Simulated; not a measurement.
The numbers below are computed, except where a source is named.
Task: Isoelectronic series with 12 electrons, each ion in its NIST ground configuration. Level of theory: scalar-relativistic Kohn-Sham, BLYP, spin-polarised, spherical densities, point nucleus (a radial shooting solver on a logarithmic mesh with Libxc functionals). Total energies (hartree) and orbital eigenvalues (Ry):

ion    configuration  E (hartree)         3s         2p
Mg          [Ne] 3s2   -200.41792   -0.33607   -3.41995
Ti10+       [Ne] 3s2   -816.05086  -18.66531  -50.06698
Co15+       [Ne] 3s2  -1286.53787  -36.49383  -92.52254
Ge20+       [Ne] 3s2  -1867.64432  -60.11825  -147.7509
Rb25+       [Ne] 3s2  -2561.63187  -89.64630  -215.8728
Mo30+       [Ne] 3s2  -3371.27922  -125.2219  -297.0457
Ag35+       [Ne] 3s2  -4299.93586  -167.0252  -391.4599
Te40+       [Ne] 3s2  -5351.59608  -215.2759  -499.3373
La45+       [Ne] 3s2   -6530.9966  -270.2388  -620.9321
Sm50+       [Ne] 3s2   -7843.7438  -332.2320  -756.5307
Ho55+       [Ne] 3s2   -9296.4818  -401.6367  -906.4536
Hf60+       [Ne] 3s2  -10897.1157  -478.9113  -1071.056
Ir65+       [Ne] 3s2  -12655.1136  -564.6103  -1250.729
Pb70+       [Ne] 3s2  -14581.9238  -659.4101  -1445.903
Fr75+       [Ne] 3s2  -16691.5645  -764.1451  -1657.046

Estimate the row of Cl5+ ([Ne] 3s2).

Result: E (hartree) -454.41141; 3s -6.57349; 2p -20.31804.

Run times: 16 timed runs behind this needed 0.11 to 0.13 s of wall time each (median 0.12 s), on one thread (processor not recorded).
